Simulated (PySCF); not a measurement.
# Two-dimensional NMR puzzle

Compound of formula C₅H₁₁N₂PSi. Correlations simulated from computed shifts and the bond graph:

HSQC (one-bond C–H):
```
  δH    δC
4.15  59.5
4.01  53.4
3.85  53.4
3.39  24.4
1.78  22.9
```

COSY cross peaks (H two or three bonds apart, from the bond graph; peaks can be absent where the dihedral angle is near 90°):
```
  δH    δH
5.10  5.09
5.10  1.00
5.09  1.00
4.15  3.39
4.15  1.78
4.01  3.85
4.01  3.39
3.85  3.39
```

HMBC (two and three bonds, from the bond graph):
```
  δH                       δC
5.10               59.5, 53.4
5.09               59.5, 53.4
4.15  123.9, 53.4, 24.4, 22.9
4.01        123.9, 59.5, 24.4
3.85        123.9, 59.5, 24.4
3.39  123.9, 59.5, 53.4, 22.9
1.78               59.5, 24.4
```

Carbons without hydrogens: δ 123.9.

[PySCF 2.14.0 with density-fitted response routines: GFN2-xTB structure; σ from GIAO-PBE0/pcSseg-1; non-relativistic Hamiltonian; fast rotation and ring inversion assumed for equivalent nuclei; one conformer; isolated molecule]

Scale: ¹H (σref 31.72) and ¹³C (σref 186.93) against TMS (reference shieldings calculated alike).

Exchangeable hydrogens are left out of these lists.

Which molecule is this?

Answers

`C[C@@H]1[C@H](C#N)CN1[SiH2]P`.

Numbering as in the mapped SMILES `[CH3:1][C@@H:2]1[C@H:3]([C:4]#[N:5])[CH2:6][N:7]1[SiH2:8][PH2:9]`. Hydrogens are named by the atom that carries them. Ha(C6) is cis to C1 on the ring; Ha(Si8) is pro-R; Hb(Si8) is pro-S; Hb(C6) is trans to C1 on the ring.

δC 123.9 is C4, a nitrile carbon. δC 59.5 is C2, an sp3 CH bonded to N (δH 4.15). δC 53.4 is C6, an sp3 CH2 bonded to N (δH 3.85, 4.01). δC 24.4 is C3, an sp3 CH α to a nitrile (δH 3.39). δC 22.9 is C1, a methyl carbon (δH 1.78). HMBC from δH 4.15 reaches the proton-free carbon C4. HMBC from δH 4.01 reaches the proton-free carbon C4. HMBC from δH 3.85 reaches the proton-free carbon C4. HMBC from δH 3.39 reaches the proton-free carbon C4. COSY links 5.10–5.09, 5.10–1.00, 5.09–1.00, 4.15–3.39, 4.15–1.78, 4.01–3.85.

The data come from this structure; uniqueness wasn't tested.

Shifts are as computed. Against solution values, carbons near 30 ppm lie about +3 ppm off and those near 130 ppm about +5 ppm. Of 1211 compounds with measured shifts, 218 miss one by over three times the rms of a fit or turn the order of signals round; such compounds aren't used in these exercises.

Time and hardware: the PBE0/pcSseg-1 NMR shielding run behind this (20 atoms in its input) needed 85 s on one thread of Arm Neoverse N1, with a peak memory of 0.93 GiB. The host was shared with other jobs, which can slow a run.
